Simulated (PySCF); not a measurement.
# Polarisability and C₆ of Np+ (neptunium, charge +1)

[Rn] 5f4 6d1 7s1, one real determinant. All numbers are calculated (PySCF 2.14, the spin-free X2C one-electron Hamiltonian (Gaussian nucleus), in ANO-RCC-VTZP). Coupled (time-dependent) response in atomic units; α is the mean over directions. The basis has no added diffuse functions, which lowers α and C₆.

```json
{"method": "UHF", "mean α (bohr³)": "92.14", "α xx, yy, zz": "72.43, 101.9, 102.2", "C₆ (like pair)": "1040", "S(−4)": "5319"}
```

S(−4) is the Cauchy moment in α(ω) = α(0) + S(−4) ω² + …

Spin-orbit coupling is absent.

α(iu) at UHF:

```json
{"u (hartree)": "0", "α(iu) (bohr³)": "92.14"}
{"u (hartree)": "0.0500", "α(iu) (bohr³)": "81.06"}
{"u (hartree)": "0.100", "α(iu) (bohr³)": "61.25"}
{"u (hartree)": "0.200", "α(iu) (bohr³)": "34.66"}
{"u (hartree)": "0.300", "α(iu) (bohr³)": "23.01"}
{"u (hartree)": "0.500", "α(iu) (bohr³)": "13.91"}
{"u (hartree)": "0.750", "α(iu) (bohr³)": "9.409"}
{"u (hartree)": "1.00", "α(iu) (bohr³)": "7.016"}
{"u (hartree)": "1.50", "α(iu) (bohr³)": "4.436"}
{"u (hartree)": "2.00", "α(iu) (bohr³)": "3.094"}
{"u (hartree)": "3.00", "α(iu) (bohr³)": "1.785"}
{"u (hartree)": "5.00", "α(iu) (bohr³)": "0.8389"}
```

For an ion, C₆ is the dispersion term alone; charge-induced terms of lower order in 1/R come first.

The components differ because the open shell of this determinant is not spherical; for a pure term their mean is the scalar polarisability.

⟨L²⟩ = 40.05 against 72 for a pure L term, so this real determinant mixes terms. Spin-orbit coupling, absent here, splits the open shell strongly.
